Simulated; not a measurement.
Reaction (redistribution): `NC[Se][SiH3]` + `[NH2][GeH2][CH2][SiH3]` → `[SiH3]C[Se][SiH3]` + `N[CH2][GeH2][NH2]`

Program: an electronic-structure code. Geometries: PBE0-D4/def2-TZVP. ΔE: electronic, gas phase. CCSD(T)/CBS is the MP2 limit (def2-TZVPP, def2-QZVPP) plus CCSD(T) − MP2 in def2-TZVPP, frozen cores. DFT in def2-TZVPP. B3LYP here is the variant with VWN-RPA as its local correlation; programs differ in this. For Ge, Se outer-core shells are correlated without core-valence functions, which leaves a few kJ/mol of doubt a bond. Scalar relativity is left out up to krypton. One conformer a species, not always the lowest.

Problem. Is it downhill or uphill in electronic energy at CCSD(T)/CBS, and by how much? (An estimate is asked.)

Solution. The calculation gave: Uphill: ΔE = +32.1 kJ/mol.

Problem. What do these levels give: ωB97M-V, B2PLYP, r2SCAN, B3LYP, SCS-MP2/def2-TZVPP, HF/CBS(def2)? (Best estimate.)

Solution. The program gave: ωB97M-V 35.7, B2PLYP 31.9, r2SCAN 36.0, B3LYP 29.2, SCS-MP2/def2-TZVPP 34.2, HF/CBS(def2) 28.6 kJ/mol.

Largest T1 diagnostic among the species: 0.011.

In def2-TZVPP, CCSD(T) changes the Hartree–Fock value by +4.6 kJ/mol (the triples alone add +0.9 kJ/mol) and MP2 changes it by +6.5 kJ/mol. The D4 term adds +3.1 kJ/mol with B3LYP and +1.5 kJ/mol with PBE0; it sums over pairs of atoms, weighted by their polarisabilities, and B3LYP, whose exchange is more repulsive, gets the larger term.

Wall times of runs on species here (11 to 13 atoms): PBE0-D4/def2-TZVPP single point (4 runs), 3.2 to 4.4 s each; wB97M-V/def2-TZVPP single point (4 runs), 12 to 16 s each; PBE0-D4/def2-TZVP relaxation (4 runs), 26 to 48 s each; CCSD(T)/def2-TZVPP single point (4 runs), 3.2 to 5.2 min each. They ran on 4 threads of various AMD EPYC and Arm Neoverse processors. The hosts were shared with other jobs. The program was a development build.
